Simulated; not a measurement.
Reaction (atomization): `CC#[N+][AlH3-]` → Al• + 2 C• + 6 H• + N•

Computed with an electronic-structure code on PBE0-D4/def2-TZVP structures; ΔE is electronic, products minus reactants. CCSD(T)/CBS is the MP2 limit (def2-TZVPP, def2-QZVPP) plus CCSD(T) − MP2 in def2-TZVPP, frozen cores. This one scheme is used for every species, atoms too. Open shells (•) are unrestricted, without spin–orbit coupling. Spin–orbit coupling would lower the free atoms: a little for Al, C.

| species | CCSD(T)/CBS(def2) energy (Eh) |
| --- | --- |
| `CC#[N+][AlH3-]` | -376.41052 |
| Al• | -241.93820 |
| C• | -37.79194 |
| H• | -0.50000 |
| N• | -54.53257 |

(1) Work out ΔE.

Largest T1 diagnostic among the species: 0.018.

## Answers

(1) ΔE = 6 × (-0.50000) + 2 × (-37.79194) + (-241.93820) + (-54.53257) − (-376.41052) = 1.35587 Eh = +3559.8 kJ/mol.

Leaving LDA and LC-ωPBE aside and taking each functional with its dispersion term where it has one, the values, not all of them listed here, spread over 147.8 kJ/mol, from BHLYP-D4 to PBE-D4. LDA lies +414.6 kJ/mol from PBE without D4, its usual overbinding. From BLYP to BHLYP (50 % exact exchange), in def2-TZVPP and without D4, ΔE moves by −91.5 kJ/mol: exact exchange takes away binding that semilocal exchange gives to molecules. At CCSD(T), def2-SVP lies −159.9 kJ/mol from the extrapolated value and def2-TZVPP −87.2 kJ/mol: correlation converges slowly with the basis, and small sets miss more of it in the bonded molecule than in its fragments.

For atomizations the MP2-based limit and the directly extrapolated one differ by several kJ/mol either way, and by 10 to 25 for some Ge, Se and Sn compounds, so smaller differences from it don't rank the levels.

Wall-clock times of runs on species here (10 atoms): PBE0-D4/def2-TZVPP single point, 2.4 s on 2 threads; PBE-D4/def2-TZVPP single point, 2.4 s on 2 threads; CCSD(T)/def2-TZVPP single point, 3.3 s on one NVIDIA H100 GPU, with 2 threads; CCSD(T)/def2-SVP single point, 3.5 s on 2 threads; PBE0-D4/def2-TZVP relaxation, 15 s on 2 threads; PBE0-D4/def2-TZVP vibrational analysis, 1.7 min on 2 threads. The processor was AMD EPYC 7R13. The hosts and some GPUs were shared with other jobs. The program was a development build.
